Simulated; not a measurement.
Polarisability of the radon ion Rn+, [Hg] 6p5, at imaginary frequency. All-electron calculation, scalar-relativistic Kohn-Sham, PBE, spin-polarised, spherical densities, finite nucleus; open shells are filled with parallel spins first (spin-orbit coupling, left out, can overturn this in heavy ions); Fermi nuclear charge, rms radius 5.6915 fm. Program: a radial shooting solver on a logarithmic mesh with Libxc functionals. Response by self-consistent Sternheimer equations with the Hartree and adiabatic LDA kernel, the relativistic mass of each level held fixed and spin-orbit coupling left out.

| w (hartree) | alpha1(iw) (bohr^3) |
|---|---|
| 0.00266 | 22.65 |
| 0.0143 | 22.64 |
| 0.0360 | 22.55 |
| 0.0697 | 22.26 |
| 0.118 | 21.58 |
| 0.186 | 20.20 |
| 0.280 | 17.88 |
| 0.413 | 14.61 |
| 0.605 | 10.84 |
| 0.892 | 7.282 |
| 1.35 | 4.472 |
| 2.12 | 2.515 |
| 3.59 | 1.232 |
| 6.94 | 0.4593 |
| 17.5 | 0.1069 |

Static values: alpha1 = 22.65 bohr^3 (3.357 angstrom^3; uncoupled 37.56). C6 = 231.8, triple-dipole C9 = 3717 atomic units. One-pole (London) frequency 4 C6 / (3 alpha1^2) = 0.602 hartree, against 0.573 for minus the highest occupied eigenvalue.

Run time: the calculation behind this took 2.2 s of wall time on one thread (processor not recorded).
